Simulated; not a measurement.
Reactions of `O[B-]1(Cl)OC=CC=[O+]1`.

Gas-phase electronic energies from the program, PBE0-D4/def2-TZVP geometries. CCSD(T)/CBS is the MP2 limit (def2-TZVPP, def2-QZVPP) plus CCSD(T) − MP2 in def2-TZVPP, frozen cores. This one scheme is used for every species. Double bonds are as drawn, so ΔE can hold a change between cis and trans. Functionals use def2-TZVPP. Elements past krypton have def2 core potentials. For Te outer-core shells are correlated without core-valence functions, which leaves a few kJ/mol of doubt a bond. Each species was taken in one conformer, which may not be the lowest. Close contacts that the SMILES don't draw, and that count in the energies: Cl···Al 2.50 Å in `[CH3][Al]([CH3])[CH2]Cl`.

```csv
reaction,CCSD(T)/CBS(def2) (eV)
`O[B-]1(Cl)OC=CC=[O+]1` + `[CH3][Al]([CH3])[OH]` → `[CH3][Al-]1([CH3])[O]C=CC=[O+]1` + `OB(O)Cl`,-1.22
`O[B-]1(Cl)OC=CC=[O+]1` + H₂S → `OB(S)Cl` + `O=C/C=C\O`,0.61
`O[B-]1(Cl)OC=CC=[O+]1` + H₂ → `OBCl` + `O=C/C=C\O`,1.01
`O[B-]1(Cl)OC=CC=[O+]1` + `[SiH3][TeH]` → `O=C[Te][SiH3]` + `C=COB(O)Cl`,0.53
`O[B-]1(Cl)OC=CC=[O+]1` + `O[SiH3]` → `OB(Cl)O[SiH3]` + `O=C/C=C\O`,-0.08
`O[B-]1(Cl)OC=CC=[O+]1` + H₂O → `OB(O)Cl` + `O=C/C=C\O`,-0.01
`O[B-]1(Cl)OC=CC=[O+]1` + `OB(O)O` → `O[B-]1(O)OC=CC=[O+]1` + `OB(O)Cl`,?
`O[B-]1(Cl)OC=CC=[O+]1` + NH₃ → `NB(O)Cl` + `O=C/C=C\O`,?
`O[B-]1(Cl)OC=CC=[O+]1` + `[CH3][Al]([CH3])[CH2]Cl` → `OB(Cl)CCl` + `[CH3][Al-]1([CH3])[O]C=CC=[O+]1`,?
`O[B-]1(Cl)OC=CC=[O+]1` + `[SiH3]S` → `O=CS[SiH3]` + `C=COB(O)Cl`,0.43
```

(1) Fill in the missing values. (Estimate.)

Largest T1 diagnostic: 0.018, for `O=C/C=C\O`.

Answers

(1) The program gave: `O[B-]1(Cl)OC=CC=[O+]1` + `OB(O)O` → `O[B-]1(O)OC=CC=[O+]1` + `OB(O)Cl`: +0.36 eV; `O[B-]1(Cl)OC=CC=[O+]1` + NH₃ → `NB(O)Cl` + `O=C/C=C\O`: +0.14 eV; `O[B-]1(Cl)OC=CC=[O+]1` + `[CH3][Al]([CH3])[CH2]Cl` → `OB(Cl)CCl` + `[CH3][Al-]1([CH3])[O]C=CC=[O+]1`: -1.46 eV.

Wall-clock times of runs on species here (2 to 17 atoms): PBE0-D4/def2-TZVPP single point (23 runs), 0.05 to 10 s each on 2 to 8 threads, plus one NVIDIA H100 GPU for 2 of the runs; PBE0-D4/def2-TZVP vibrational analysis (17 runs), 0.15 s to 4.7 min each on 2 to 8 threads. They ran on various AMD EPYC, Arm Neoverse and Intel Xeon processors (where recorded). Some hosts and some GPUs were shared, so the times are rough. The program was a development build.
